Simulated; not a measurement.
Program: an electronic-structure code. Geometries: PBE0-D4/def2-TZVP. ΔE: electronic, gas phase. CCSD(T)/CBS is the MP2 limit (def2-TZVPP, def2-QZVPP) plus CCSD(T) − MP2 in def2-TZVPP, frozen cores. This one scheme is used for every species. Functionals use def2-TZVPP. Each species was taken in one conformer, which may not be the lowest.

Reaction (cleavage of the Si–P bond): `[SiH3]P[SiH3]` + `CCO` → `CCO[SiH3]` + `[SiH3]P`

```csv
level,ΔE (kJ/mol)
revPBE-D4,-41.7
r2SCAN-D4,-55.8
B97M-V,-58.9
B2PLYP,-67.3
revPBE,-44.0
BLYP,-65.8
SCS-MP2/def2-QZVPP,-67.8
MP2/CBS(def2),-59.8
```

Task: What does CCSD(T)/CBS give? (An estimate is asked.)

Result: the program gave: -59.4 kJ/mol. The listed levels differ from it by 17.7, 3.6, 0.5, -7.9, 15.4, -6.4, -8.4, -0.4 kJ/mol.

Largest T1 diagnostic among the species: 0.013.

From PBE to PBE0 (25 % exact exchange), in def2-TZVPP and without D4, ΔE moves by −3.7 kJ/mol. In def2-TZVPP, CCSD(T) changes the Hartree–Fock value by +22.7 kJ/mol (the triples alone add +3.8 kJ/mol) and MP2 changes it by +22.4 kJ/mol. The D4 term adds +4.4 kJ/mol with B3LYP and +2.3 kJ/mol with PBE0; it sums over pairs of atoms, weighted by their polarisabilities, and B3LYP, whose exchange is more repulsive, gets the larger term.

B3LYP here is the variant with VWN-RPA as its local correlation; programs differ in this.

CCSD(T)/CBS has its own doubt, a few kJ/mol and more with outer-core shells, so smaller differences from it don't rank the levels.

Wall times of runs on species here (7 to 12 atoms): revPBE-D4/def2-TZVPP single point (4 runs), 1.8 to 3.7 s each; PBE0-D4/def2-TZVP vibrational analysis (4 runs), 63 s to 3 min each. They ran on 2 to 4 threads of Arm Neoverse V1 (where recorded). Some hosts were shared, and the program was a development build.
